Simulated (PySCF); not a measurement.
**Fm⁶⁴⁺: ionisation energy**

Fm⁶⁴⁺ [Kr] (1S) → Fm⁶⁵⁺ [Ar] 3d10 4s2 4p5 (2P), as a difference of total energies. All numbers are calculated (PySCF 2.14, the spin-free X2C one-electron Hamiltonian (Gaussian nucleus), in an uncontracted even-tempered set (17 s from 11 bohr⁻², ratio 2.5; 14 p from 14 bohr⁻², ratio 2.5; 7 d from 25 bohr⁻², ratio 2.5; 4 f from 69 bohr⁻², ratio 2.7; 4 g from 100 bohr⁻², ratio 2.7)). Correlated levels: outer shells: [Ne] frozen; virtual orbitals above 40 to 60 times the deepest correlated orbital energy dropped. The calculations carry no spin-orbit coupling.

```json
{"method": "UHF", "ionisation energy (eV)": "4722.9"}
{"method": "LDA", "ionisation energy (eV)": "4724.5"}
{"method": "PBE", "ionisation energy (eV)": "4723.8"}
{"method": "PBE0", "ionisation energy (eV)": "4724.1"}
{"method": "r2SCAN", "ionisation energy (eV)": "4724.9"}
{"method": "r2SCANh", "ionisation energy (eV)": "4724.9"}
{"method": "BHandHLYP", "ionisation energy (eV)": "4724.2"}
{"method": "MP2 (outer shells)", "ionisation energy (eV)": "4724.7"}
{"method": "SCS-MP2 (outer shells)", "ionisation energy (eV)": "4724.4"}
```

A first-order spin-orbit estimate (lowest level to lowest level, LS coupling) adds -138.2 eV.

Breit and QED terms and the two-electron picture change are absent.

For comparison: 4586 ± 24 eV (theoretical estimate listed by NIST; NIST Atomic Spectra Database, ionization energies).
